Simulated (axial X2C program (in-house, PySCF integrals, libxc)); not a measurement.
Spin–orbit effects along a row: molecules with H, CCSD(T)

Calculated with an axial X2C code built on PySCF integrals, spin-free (one-electron X2C) or two-component (2c: spin–orbit coupling with atomic mean-field Coulomb and Gaunt terms, which also bring small scalar terms), in Dyall basis sets with cores contracted in-house; open shells are unrestricted.

Basis sets: At dyall-cv3z, Au dyall-cv3z, Ba dyall-cv3z, Cs dyall-cv3z, H dyall-v3z, Hg dyall-cv3z, Re dyall-cv3z, W dyall-cv3z. Frozen shells (counts by l): CsH Cs 4s3p2d, H none, 10 electrons correlated; BaH Ba 4s3p2d, H none, 11 electrons correlated; WH W 5s4p2d1f, H none, 7 electrons correlated; ReH Re 5s4p2d1f, H none, 8 electrons correlated; AuH Au 5s4p2d1f, H none, 12 electrons correlated; HgH Hg 5s4p2d1f, H none, 13 electrons correlated; HAt At 5s4p3d1f, H none, 8 electrons correlated. Coupled cluster in natural virtuals with an MP2 remainder. Where the outer core of a metal is frozen, bonds come out longer and ionisation energies lower. Frozen cores can differ along the series, which adds to the trend.

```tsv
molecule	spin-free state	Re (Å)	ωe (cm⁻¹)	De (eV)	2c state	Re 2c (Å)	ωe 2c (cm⁻¹)	De 2c (eV)
CsH	M_S = 0, Λ = 0	2.506	887.9	1.77	Ω = 0	2.505	888.6	1.77
BaH	M_S = 1/2, Λ = 0	2.251	1144.7	1.97	Ω = 1/2	2.249	1146.2	1.98
WH	M_S = 5/2, Λ = 0	1.721	1903.7	n/a	Ω = 5/2	1.720	1898.8	n/a
ReH	M_S = 2, Λ = 0	1.625	2110.7	1.95	Ω = 2	1.636	2055.2	1.90
AuH	M_S = 0, Λ = 0	1.528	2275.7	3.12	Ω = 0	1.527	2284.2	3.15
HgH	M_S = 1/2, Λ = 0	1.758	1341.8	0.38	Ω = 1/2	1.742	1387.0	0.41
HAt	M_S = 0, Λ = 0	1.702	2147.3	3.07	Ω = 0	1.732	1980.9	2.38
```

**Question.** Work out the shifts from the spin-free to the two-component result.

**Answer.** 

```csv
molecule,2c state,ΔRe (Å),Δωe (cm⁻¹),ΔDe (eV)
CsH,Ω = 0,-0.001,0.7,0.00
BaH,Ω = 1/2,-0.002,noise,0.01
WH,Ω = 5/2,-0.001,noise,n/a
ReH,Ω = 2,0.011,-55.5,-0.05
AuH,Ω = 0,-0.001,8.5,0.03
HgH,Ω = 1/2,-0.016,45.2,0.03
HAt,Ω = 0,0.030,-166.4,-0.69
```

Shifts of one unit in the last digit are rounding. Where the truncated virtual spaces of the two runs make Δωe unreliable it is marked noise.

Each entry is the lowest single determinant of a limited PBE0 search at one distance. De goes to single-determinant-based atoms at the same level (for ions the charge split of lowest energy) and is withheld (n/a) where an atom does not fit its ground term or J level. Main or longest-lived isotopes. One determinant is a doubtful description, or other states lie close, for WH, ReH, AuH; these need not be ground states, and all values refer to the states named. Some open-shell Ω = 0 determinants are out of reach, so the Ω given for ReH need not be the lowest component. With several unpaired electrons the Ω given is that of one determinant, not necessarily of the lowest component.

Timing: 14 timed runs behind this (inputs of 2 atoms) took 7 to 77 s of wall time each (median 25 s), on one thread of Arm Neoverse V1 or Arm Neoverse V2 (where recorded). Some hosts were shared, so the times are rough.
